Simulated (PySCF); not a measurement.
**Radial density of Ds⁹²⁺ (darmstadtium, charge +92)**

UHF, [Ar], closed-shell 1S. Computed with PySCF 2.14 in an uncontracted even-tempered set (16 s from 39 bohr⁻², ratio 2.5; 10 p from 51 bohr⁻², ratio 2.5; 4 d from 200 bohr⁻², ratio 2.7; 4 f from 290 bohr⁻², ratio 2.7), with the non-relativistic Hamiltonian (point nucleus).

```
r (bohr)  4πr²ρ (e/bohr)
0.000213          0.5221
0.000358           1.431
0.000602           3.836
 0.00101           9.918
 0.00170           24.11
 0.00286           52.89
 0.00482           97.79
 0.00810           137.8
  0.0136           138.0
  0.0229           142.2
  0.0385           182.6
  0.0648           94.78
   0.109           85.87
   0.183           27.33
   0.309          0.3158
```

A non-relativistic calculation at this Z misses sizeable relativistic shifts. Spin-orbit coupling, which splits the p, d and f shells strongly at this Z, is absent.
